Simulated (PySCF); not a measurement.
Species: C₆H₇NO₂.
SMILES with atom numbers: `[NH2:1][C:2](=[O:3])[C:4]1=[CH:5][CH2:6][CH:7]=[CH:8][O:9]1` (hydrogens: H10, H11 on N1; H12 on C5; H13, H14 on C6; H15 on C7; H16 on C8)

Geometry (GFN2-xTB, Å), atoms numbered from 1 in this order:
```
atom  x, y, z in Å
N1     2.7861    0.6827   -0.0901
C2     1.9649   -0.2560   -0.6072
O3     2.3443   -1.1439   -1.3419
C4     0.5364   -0.1116   -0.1970
C5    -0.3951   -0.9617   -0.6237
C6    -1.8384   -0.8557   -0.2402
C7    -2.0220    0.3269    0.6692
C8    -1.0166    1.1072    1.0283
O9     0.2860    0.9552    0.6389
H10    2.4285    1.4009    0.5144
H11    3.7653    0.6565   -0.3166
H12   -0.0856   -1.7614   -1.2772
H13   -2.4597   -0.7492   -1.1386
H14   -2.1662   -1.7772    0.2579
H15   -3.0147    0.5331    1.0338
H16   -1.1208    1.9630    1.6785
```

Computed, not measured: PySCF, TDDFT B3LYP/def2-SVPD, vertical, gas phase, core orbitals frozen in the response.

Ground-to-excited transition dipoles (e·a0, same axes as the geometry; the sign carries no meaning), for the states with f of 0.002 or more among the lowest 8:

| state | E (eV) | μx | μy | μz |
| --- | --- | --- | --- | --- |
| S1 | 4.347 | -0.213 | -0.230 | -0.123 |
| S3 | 5.580 | -0.025 | 0.092 | -0.124 |
| S4 | 5.800 | 0.249 | 0.247 | 0.130 |
| S5 | 5.941 | 0.048 | -0.337 | -0.258 |
| S7 | 6.479 | -1.560 | -0.434 | 0.010 |
| S8 | 6.520 | -0.004 | 0.082 | -0.105 |

What oscillator strength does each state have?

f = (2/3) ΔE |μ|² with ΔE in hartree (27.2114 eV).

```
state  |μ|² (au)  |μ| (D)      f
   S1      0.113     0.86  0.012
   S3      0.024     0.40  0.003
   S4      0.140     0.95  0.020
   S5      0.183     1.09  0.027
   S7      2.622     4.12  0.416
   S8      0.018     0.34  0.003
```

What is the point group, and which symmetry does each of these states have?

Cs. From a totally symmetric ground state, an allowed state transforms like the component of the dipole operator along its μ. Polarised normal to the mirror plane, so A″: S3 and S8. Polarised in the mirror plane, so A′: S1, S4, S5 and S7.

What angle do the transition dipoles of S1 and S4 make?

|cos θ| = |μa·μb| / (|μa| |μb|) = 1.00, so θ ≈ 2° (taken between 0 and 90°, since the signs are arbitrary).

How is the summed strength of these states shared among x, y and z?

(2/3) Σ ΔE μα² gives 0.400 for x, 0.063 for y and 0.018 for z, 0.481 in all.

What peak molar absorption coefficient would the strongest computed level give as a lone Gaussian band 0.4 eV wide at half height?

ε(max) = 2.175×10⁸ f / FWHM, with the width in cm⁻¹. S7: 2.175×10⁸ × 0.4162 / 3226 ≈ 28000 L mol⁻¹ cm⁻¹.

Cost: about 1.9 min of CPU time on one thread; the machine was shared, so the figure is rough.

One conformer stands for the species.
